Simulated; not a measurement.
Consider the ligand exchange at the Si–C bond: `Cl[SiH2]/C=C\[Si](Cl)(Cl)Cl` + CH₃OH → `CO[Si](Cl)(Cl)Cl` + `C=C[SiH2]Cl`.

Calculated with an electronic-structure code (gas phase, PBE0-D4/def2-TZVP geometries, no zero-point term in ΔE). CCSD(T)/CBS is the MP2 limit (def2-TZVPP, def2-QZVPP) plus CCSD(T) − MP2 in def2-TZVPP, frozen cores. This one scheme is used for every species. Functionals use def2-TZVPP. HSE06 is defined as in plane-wave codes. Each species was taken in one conformer, which may not be the lowest.

```
             level  ΔE (kcal/mol)  difference from CCSD(T)/CBS
       LDA (SPW92)          -25.7                          1.7
            PBE-D4          -23.9                          3.5
         revPBE-D4          -23.2                          4.2
           BLYP-D4          -25.5                          1.9
         r2SCAN-D4          -27.8                         -0.4
        r2SCANh-D4          -27.9                         -0.5
        r2SCAN0-D4          -28.2                         -0.8
          HSE06-D4          -25.2                          2.2
          BHLYP-D4          -28.6                         -1.2
      CAM-B3LYP-D4          -28.7                         -1.3
           ωB97X-V          -27.9                         -0.5
           ωB97M-V          -27.7                         -0.3
            B2PLYP          -29.4                         -2.0
          PBE-QIDH          -27.8                         -0.4
               PBE          -25.8                          1.6
            revPBE          -26.1                          1.3
              BLYP          -29.1                         -1.7
            r2SCAN          -28.4                         -1.0
              PBE0          -27.1                          0.3
           r2SCANh          -28.7                         -1.3
           r2SCAN0          -29.0                         -1.6
             HSE06          -27.0                          0.4
             BHLYP          -31.6                         -4.2
         CAM-B3LYP          -30.8                         -3.4
           LC-ωPBE          -28.5                         -1.1
RPA@PBE/def2-TZVPP          -27.1                          0.3
       HF/def2-SVP          -30.7                         -3.3
      MP2/def2-SVP          -26.2                          1.2
     CCSD/def2-SVP          -26.6                          0.8
  CCSD(T)/def2-SVP          -25.9                          1.5
     HF/def2-TZVPP          -34.3                         -6.9
    MP2/def2-TZVPP          -27.4                          0.0
SCS-MP2/def2-TZVPP          -28.4                         -1.0
   CCSD/def2-TZVPP          -28.8                         -1.4
CCSD(T)/def2-TZVPP          -27.7                         -0.3
     HF/def2-QZVPP          -34.7                         -7.3
    MP2/def2-QZVPP          -27.4                          0.0
SCS-MP2/def2-QZVPP          -28.4                         -1.0
      HF/CBS(def2)          -34.7                         -7.3
     MP2/CBS(def2)          -27.1                          0.3
       CCSD(T)/CBS          -27.4                            0
```

Largest T1 diagnostic among the species: 0.010.

From BLYP to BHLYP (50 % exact exchange), in def2-TZVPP and without D4, ΔE moves by −2.5 kcal/mol. Leaving LDA and LC-ωPBE aside and taking each functional with its dispersion term where it has one, the values spread over 6.2 kcal/mol, from B2PLYP to revPBE-D4. At CCSD(T), def2-SVP lies +1.6 kcal/mol from the extrapolated value and def2-TZVPP −0.3 kcal/mol.

CCSD(T)/CBS has its own doubt, a few kJ/mol and more with outer-core shells, so smaller differences from it don't rank the levels.

Wall times of runs on species here (6 to 12 atoms): BLYP-D4/def2-TZVPP single point (4 runs), 1.2 to 2.9 s each on 2 to 4 threads, plus one NVIDIA H100 GPU for one of the runs; PBE-D4/def2-TZVPP single point (4 runs), 1.4 to 3.6 s each on 2 to 4 threads, plus one NVIDIA H100 GPU for one of the runs; r2SCAN-D4/def2-TZVPP single point (4 runs), 2.5 to 7 s each on 2 to 4 threads, plus one NVIDIA H100 GPU for one of the runs; B3LYP-D4/def2-TZVPP single point (4 runs), 1.6 to 7.5 s each on 2 to 4 threads, plus one NVIDIA H100 GPU for one of the runs; PBE0-D4/def2-TZVP relaxation (4 runs), 6 to 43 s each on 2 to 4 threads, plus one NVIDIA H100 GPU for one of the runs; PBE0-D4/def2-TZVP vibrational analysis (3 runs), 29 s to 3.6 min each on 2 to 4 threads. The processor was Arm Neoverse V1 (where recorded). Some hosts and some GPUs were shared, so the times are rough. The program was a development build.
